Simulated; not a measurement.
Isolated molecules relaxed with PBE0-D4/def2-TZVP; ΔE leaves out vibrations. CCSD(T)/CBS is the MP2 limit (def2-TZVPP, def2-QZVPP) plus CCSD(T) − MP2 in def2-TZVPP, frozen cores. Functionals use def2-TZVPP. For Se outer-core shells are correlated without core-valence functions, which leaves a few kJ/mol of doubt a bond. Scalar relativity is left out up to krypton. One conformer a species, not always the lowest. Close contacts that the SMILES don't draw, and that count in the energies: Se···B 2.28 Å in `C#CB[SiH2][SeH]`.

`C#CBN` + `N=C(O)[SiH2][SeH]` → `C#CB[SiH2][SeH]` + `N=C(N)O`  (formal exchange of groups at a B–N bond)

`C#CBN`:

```xyz
8

C     0.156   -0.134    2.173
C    -0.143   -0.122    1.004
B    -0.557   -0.117   -0.466
N     0.360    0.219   -1.452
H     0.418   -0.145    3.205
H    -1.674   -0.402   -0.785
H     0.126    0.233   -2.429
H     1.314    0.468   -1.251
```

`N=C(O)[SiH2][SeH]`:

Z-matrix (Å, degrees):
```
Si
Se 1 2.274
C 1 1.898 2 110.0
H 1 1.478 2 111.9 3 -119.4
H 1 1.482 2 105.0 3 118.8
H 2 1.470 1 92.2 3 65.7
O 3 1.352 1 114.1 2 79.8
N 3 1.264 1 118.2 2 -98.2
H 7 0.967 3 109.8 1 -176.1
H 8 1.024 3 113.5 1 177.5
```

`C#CB[SiH2][SeH]`:

```xyz
10

C     1.701    1.899    0.232
C     0.678    1.267    0.344
B    -0.615    0.475    0.444
Si   -1.112   -0.840   -0.921
Se   -0.190   -1.666    1.109
H     2.597    2.468    0.144
H    -1.508    0.804    1.169
H    -2.473   -1.419   -1.027
H    -0.241   -1.303   -2.027
H     1.162   -1.685    0.534
```

`N=C(N)O`:

Z-matrix (Å, degrees):
```
C
N 1 1.363
O 1 1.359 2 109.6
N 1 1.268 2 122.3 3 178.4
H 2 1.004 1 117.1 3 24.2
H 2 1.004 1 114.8 3 167.0
H 3 0.961 1 108.5 2 -180.0
H 4 1.014 1 112.8 2 -175.5
```

Q: Is it downhill or uphill in electronic energy at CCSD(T)/CBS, and by how much? (An estimate is asked.)

A: The calculation gave: Uphill: ΔE = +145.7 kJ/mol.

Q: What do these levels give: r2SCAN-D4, PBE0-D4, ωB97X-V, ωB97M-V, B2PLYP, r2SCAN, SCS-MP2/def2-TZVPP, HF/def2-QZVPP, SCS-MP2/def2-QZVPP, HF/CBS(def2), MP2/CBS(def2), CCSD/CBS(def2)? (An estimate is asked.)

A: Computed: r2SCAN-D4 125.5, PBE0-D4 119.1, ωB97X-V 140.5, ωB97M-V 143.2, B2PLYP 149.1, r2SCAN 125.9, SCS-MP2/def2-TZVPP 148.9, HF/def2-QZVPP 182.4, SCS-MP2/def2-QZVPP 151.1, HF/CBS(def2) 182.5, MP2/CBS(def2) 139.4, CCSD/CBS(def2) 151.8 kJ/mol.

Largest T1 diagnostic among the species: 0.014.

From PBE to PBE0 (25 % exact exchange), in def2-TZVPP and without D4, ΔE moves by +3.5 kJ/mol. The D4 term adds −5.0 kJ/mol with B3LYP and −2.3 kJ/mol with PBE0; it sums over pairs of atoms, weighted by their polarisabilities, and B3LYP, whose exchange is more repulsive, gets the larger term.

B3LYP here is the variant with VWN-RPA as its local correlation; programs differ in this.

Wall times of runs on species here (8 to 10 atoms): PBE0-D4/def2-TZVPP single point (4 runs), 2 to 4.3 s each; B97M-V/def2-TZVPP single point (3 runs), 6.5 to 11 s each; wB97X-V/def2-TZVPP single point (4 runs), 6 to 11 s each; MP2/def2-QZVPP single point (4 runs), 13 to 34 s each; PBE0-D4/def2-TZVP relaxation (4 runs), 16 to 83 s each; CCSD(T)/def2-TZVPP single point (4 runs), 37 s to 4.8 min each. They ran on 2 to 4 threads of Arm Neoverse V1 or Arm Neoverse V2. The hosts were shared, and the program was a development build.
